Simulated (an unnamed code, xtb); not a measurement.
# Relaxing a trial structure of C3H5Mg

The starting geometry of this gas-phase doublet was built from a drawn formula by distance geometry and a force field; its bonds are those of `C[C]1[CH2][Mg]1`.

```xyz
9

C    -2.1653   -0.2976   -0.8372
C    -1.5960    0.1021    0.5244
C    -1.1570   -1.0619    1.3775
Mg    0.5947   -0.1369    0.4435
H    -1.4704   -0.9973   -1.3387
H    -2.2662    0.5772   -1.4666
H    -3.1626   -0.7326   -0.6962
H    -1.3150   -0.8980    2.4457
H    -1.4847   -2.0762    0.9489
```

**Question.** Where would you expect an optimisation with r2SCAN-D4/def2-SVP to take it?

**Answer.** A bond breaks, leaving `C=[C](C)[Mg]`. Distances that change by over a tenth: C2–C3 (1.51 → 1.35 Å). Contacts that open: C3–Mg4 (2.19 → 2.89 Å).

The energy falls by 1.98 eV over 16 steps:

```json
{"step": "1", "E − E(last) (eV)": "1.977"}
{"step": "3", "E − E(last) (eV)": "0.850"}
{"step": "4", "E − E(last) (eV)": "0.508"}
{"step": "6", "E − E(last) (eV)": "0.124"}
{"step": "8", "E − E(last) (eV)": "0.036"}
{"step": "9", "E − E(last) (eV)": "0.007"}
{"step": "11", "E − E(last) (eV)": "0.001"}
{"step": "13", "E − E(last) (eV)": "0.000"}
{"step": "14", "E − E(last) (eV)": "0.000"}
{"step": "16", "E − E(last) (eV)": "0.000"}
```

Final geometry (Å):

```xyz
9

C    -2.0537   -0.4041   -0.9002
C    -1.1428   -0.4234    0.2939
C    -1.4555   -1.1517    1.3853
Mg    0.7108    0.5842    0.5863
H    -1.5369   -0.7676   -1.8061
H    -2.3866    0.6220   -1.1371
H    -2.9572   -1.0273   -0.7538
H    -0.8204   -1.1982    2.2840
H    -2.3799   -1.7551    1.4489
```

From the same start GFN2-xTB reaches the same bonding as this run.

The end wasn't checked by frequencies. Open shells are spin-unrestricted. Run with the unnamed code, 67 s on 2 threads of Arm Neoverse V2, on a shared host.
